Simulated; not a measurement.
Reactions of `C[SiH2]C1CC1`.

Calculated with an electronic-structure code (gas phase, PBE0-D4/def2-TZVP geometries, no zero-point term in ΔE). CCSD(T)/CBS is the MP2 limit (def2-TZVPP, def2-QZVPP) plus CCSD(T) − MP2 in def2-TZVPP, frozen cores. This one scheme is used for every species. Scalar relativity is left out up to krypton. One conformer a species, not always the lowest.

| reaction | HF/CBS(def2) (kcal/mol) | CCSD(T)/CBS(def2) (kcal/mol) |
| --- | --- | --- |
| `C[SiH2]C1CC1` + `CN[SiH3]` → `C[SiH2]N(C)[SiH3]` + `C1CC1` | -14.1 | -13.3 |
| `C[SiH2]C1CC1` + H₂O → `C[SiH2]O` + `C1CC1` | -26.8 | -20.1 |
| `C[SiH2]C1CC1` → `CC1CC1` + `[SiH2]` | 59.1 | 65.4 |
| `C[SiH2]C1CC1` + `[NH2][ZnH]` → `C[SiH2][NH][ZnH]` + `C1CC1` | -18.9 | -15.3 |
| `C[SiH2]C1CC1` + `OB(S)S` → `COB(S)S` + `[SiH3]C1CC1` | 19.0 | 21.8 |
| `C[SiH2]C1CC1` + CH₃OH → `OCC1CC1` + `C[SiH3]` | 3.7 | 5.0 |

Largest T1 diagnostic: 0.016, for `[NH2][ZnH]`.

Wall-clock times of runs on species here: PBE0-D4/def2-TZVP vibrational analysis (12 runs), 0.8 s to 3.2 min each. They ran on 2 to 4 threads of various AMD EPYC, Arm Neoverse and Intel Xeon processors (where recorded), plus one NVIDIA H100 GPU for one of the runs. Some shared hosts and GPUs; development build.
